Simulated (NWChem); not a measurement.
Molecule: C2H4BNO2; SMILES B1(OC=CO1)N

```xyz
10

N      0.0000     0.0000    -2.0777
B      0.0000     0.0000    -0.6787
O      0.0000    -1.1396     0.1178
C      0.0000    -0.6699     1.4041
C      0.0000     0.6699     1.4041
O      0.0000     1.1396     0.1178
H      0.0000     0.8523    -2.6171
H      0.0000    -0.8523    -2.6171
H      0.0000    -1.3903     2.2189
H      0.0000     1.3903     2.2189
```
Atoms are numbered in this order, from 1.

Program: NWChem. Structure relaxed at the PBE0/def2-SVP level.

Q: Among these, which level gives the lowest value of “highest occupied level (eV)”?
A) PW6B95/def2-TZVP
B) LDA (Slater exchange, VWN5)/def2-TZVP
C) CAM-B3LYP/def2-TZVP
D) B3LYP/def2-TZVP

A: C, CAM-B3LYP/def2-TZVP. Values: CAM-B3LYP/def2-TZVP -7.55; PW6B95/def2-TZVP -6.30; B3LYP/def2-TZVP -5.99; LDA (Slater exchange, VWN5)/def2-TZVP -5.21
